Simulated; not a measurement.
Species: the titanium ion Ti3+. Configuration: [Ne] 3s1 3p6 3d1 4s1 (not the ground configuration).

Method: Dirac Kohn-Sham, PBE, spin-unpolarised, spherical densities, finite nucleus; open shells fill j = l - 1/2 first; Fermi nuclear charge, rms radius 3.5921 fm; computed with a radial shooting solver on a logarithmic mesh with Libxc functionals.

Energy parts (eV):
part                      energy
total                 -23107.607
kinetic                23334.846
electron-nucleus      -54183.404
Hartree                 8844.534
exchange-correlation   -1103.582

Orbitals (lengths in bohr, moments of r in powers of bohr; r(max) is where P^2 peaks; r(90%) holds 90 % of the orbital's charge):
orbital  occ.  eigenvalue (eV)   r(max)  r(90%)      <r>
1s1/2       2        -4914.813  0.04554   0.124  0.06959
2s1/2       2        -582.9179   0.2688   0.504   0.3245
2p1/2       2        -494.1697   0.2180   0.474   0.2878
2p3/2       4        -488.3898   0.2202   0.478   0.2905
3s1/2       1        -103.7309   0.8572    1.45   0.9753
3p1/2       2         -79.7500   0.8771    1.56    1.024
3p3/2       4         -79.0160   0.8829    1.57    1.031
3d3/2       1         -42.2744   0.8805    1.90    1.164
3d5/2       0         -42.2000   0.8820    1.90    1.166
4s1/2       1         -29.3864    2.298    3.62    2.514

The highest occupied level is 4s1/2 at -29.386 eV. The configuration is held as typed, so some empty levels lie below it. The electron density at the nucleus is 8459 e/bohr^3. Summed over all electrons, <r^2> = 18.14 bohr^2, which gives a Langevin (diamagnetic) susceptibility term of -14.4 x 10^-6 cm^3/mol.

Timing: the run behind this needed 0.11 s of wall time on one thread (processor not recorded).
